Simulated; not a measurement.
Values are calculated unless marked as measured or tabulated.
All-electron atom: Am V in [Rn] 5f4 6f1 (not the ground configuration). Level of theory: scalar-relativistic Kohn-Sham, RPBE, spin-polarised, spherical densities, point nucleus; open shells are filled with parallel spins first (spin-orbit coupling, left out, can overturn this in heavy ions) (a radial shooting solver on a logarithmic mesh with Libxc functionals).

Normalised radial functions P(r) = r R(r), r in bohr:

r	6s up	5f down
0.0026	0.1278	0.0000
0.003051	0.1348	0.0000
0.003552	0.1402	0.0000
0.004168	0.1438	0.0000
0.004891	0.1446	0.0000
0.00574	0.1415	0.0000
0.006736	0.1336	0.0000
0.007904	0.1197	0.0001
0.009276	0.0989	0.0001
0.01089	0.0703	0.0002
0.01267	0.0357	0.0004
0.01487	-0.0080	0.0007
0.01745	-0.0573	0.0012
0.02048	-0.1090	0.0021
0.02403	-0.1577	0.0036
0.0282	-0.1958	0.0062
0.0331	-0.2146	0.0104
0.03884	-0.2050	0.0172
0.04521	-0.1631	0.0273
0.05306	-0.0829	0.0434
0.06227	0.0274	0.0674
0.07307	0.1493	0.1019
0.08575	0.2527	0.1490
0.1006	0.3016	0.2101
0.1181	0.2649	0.2839
0.1386	0.1326	0.3652
0.1613	-0.0591	0.4397
0.1893	-0.2698	0.5002
0.2222	-0.4046	0.5226
0.2607	-0.3873	0.4867
0.306	-0.1934	0.3778
0.359	0.1225	0.1931
0.4213	0.4359	-0.0544
0.4944	0.6008	-0.3355
0.5756	0.5289	-0.5969
0.6755	0.2105	-0.8240
0.7927	-0.2548	-0.9670
0.9302	-0.7046	-1.0108
1.092	-0.9952	-0.9629
1.281	-1.0612	-0.8466
1.503	-0.9280	-0.6893
1.764	-0.6822	-0.5171
2.054	-0.4348	-0.3616
2.41	-0.2278	-0.2254
2.828	-0.0987	-0.1268
3.319	-0.0347	-0.0628
3.895	-0.0097	-0.0264
4.571	-0.0020	-0.0091
5.364	-0.0003	-0.0025
6.294	0.0000	-0.0005
7.328	0.0000	-0.0001
8.599	0.0000	0.0000
10.09	0.0000	0.0000
11.84	0.0000	0.0000

6s up: eigenvalue -100.95 eV, 5 radial nodes at r = 0.0145, 0.0600, 0.154, 0.339, 0.728 bohr, <r> = 1.33 bohr, 90 % of the charge inside 1.87 bohr. 5f down (empty): eigenvalue -51.458 eV, 1 radial node at r = 0.408 bohr, <r> = 1.15 bohr, 90 % of the charge inside 1.78 bohr.

Run time: the calculation behind this took 0.54 s on one thread (processor not recorded).
